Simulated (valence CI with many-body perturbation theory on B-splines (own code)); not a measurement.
## Ts¹⁴⁺: one-electron terms

Computed by configuration interaction combined with many-body perturbation theory (CI+MBPT): three valence electrons over a frozen Dirac-Fock core [Rn] 5f14, a basis of 7 s, 7 p, 8 d, 6 f, 4 g, 1 h functions for each j, with the one-electron correlation potential Σ1, the two-electron term Σ2, the three-electron term Σ3, Breit, model QED; selected CI, second order for the rest, scaled by the run's own slope (own B-spline code, finite nucleus).

No measured spectrum was set against this ion. As an estimate, terms of the open shell hold to 2 to 4 % of their energy, and close levels can change places. Excitations out of the core, of the other parity, are not computed and may begin above about 49.7 eV (a cautious bound); beyond it only levels of the ground parity were kept, without lifetimes. The start configuration was taken from a lighter ion of the sequence.

These are the spectroscopic orbitals of the CI (the correlating ones are not listed), shaped by the core and the other valence electrons. h is the expectation value of the core's Dirac-Fock operator, without the valence repulsion; Σ1 is computed up to l = 3 at one energy for each symmetry, that of its lowest orbital but kept below the first core excitation, so for empty shells it is not the orbital's own correlation shift; Breit and QED include the response of the core.

```
Orbital  h (hartree)  Σ1 (cm⁻¹)  Breit (cm⁻¹)  QED (cm⁻¹)  ⟨r⟩ (bohr)
  7s1/2      -9.0932     -16690          1891        1556       1.494
  8s1/2      -5.6971      -5588           872         699       2.400
  9s1/2      -3.9358      -2780           487         395       3.479
  7p1/2      -8.3264     -16030          2793         284       1.594
  8p1/2      -5.3157      -5802          1377         141       2.522
  9p1/2      -3.7123      -2933           759        81.7       3.642
  7p3/2      -7.3052      -9444           791         277       1.835
  8p3/2      -4.7973      -4044           426         150       2.804
  9p3/2      -3.4084      -2186           328        89.5       3.977
  6d3/2      -10.546     -18712          1444        -363       1.137
  7d3/2        -6.23      -6407           626       -97.1       2.042
  8d3/2      -4.2128      -3084           347       -49.2       3.099
  6d5/2      -10.215     -15509           619        -202       1.183
  7d5/2      -6.0787      -6158           315       -44.0       2.099
  8d5/2      -4.1297      -3059           190       -21.5       3.166
  6f5/2      -7.4585     -19874         -63.3        -229       1.482
  7f5/2      -4.8388      -6756           3.1        -103       2.501
  6f7/2      -7.3979     -17455          -321        -181       1.500
  7f7/2      -4.8039      -6140          -123       -78.7       2.524
  5g7/2      -7.5007                    -1787        -407      0.9695
  5g9/2      -7.4819                    -2048        -370      0.9796
```

Among the shells of the start configuration 6d3, Σ1 is largest in size for 6d3/2, where it is 0.81 % of h.

Lowest root of each symmetry, sizes in configuration state functions:

```
   J  Parity  Roots  Reference  Variational  Second order  Change by selected CI (cm⁻¹)  Change by second order (cm⁻¹)
 1/2    even      7         67         4794         10001                         -1952                             -1
 3/2    even     13        115         7867         21743                         -2061                             -1
 5/2    even     15        133        10149         25343                         -1389                              0
 7/2    even     13        118        10214         26347                         -1848                             -1
 9/2    even     13         94         9606         22029                         -1967                             -1
11/2    even      7         57         7201         16862                         -2119                             -2
13/2    even      5         31         5410          8981                         -2777                             -1
15/2    even      2         12         3414          6211                         -1959                             -1
17/2    even      1          4         1626          4194                         -3150                             -2
 1/2     odd     13         82         6196         10958                         -3791                             -1
 3/2     odd     23        142        10851         18684                         -2103                             -1
 5/2     odd     24        165        12908         25579                         -1766                             -1
 7/2     odd     22        157        12642         28486                         -1684                             -1
 9/2     odd     17        124        10581         27071                         -2459                             -2
11/2     odd     10         87         7739         22846                         -2143                             -1
13/2     odd      5         52         4763         16710                         -1706                             -1
15/2     odd      2         29         2200         10205                         -2685                             -2
```

The run behind this took 2 min of wall time on one thread of Intel Xeon at 2.3 GHz. The host was shared, so the time is rough.
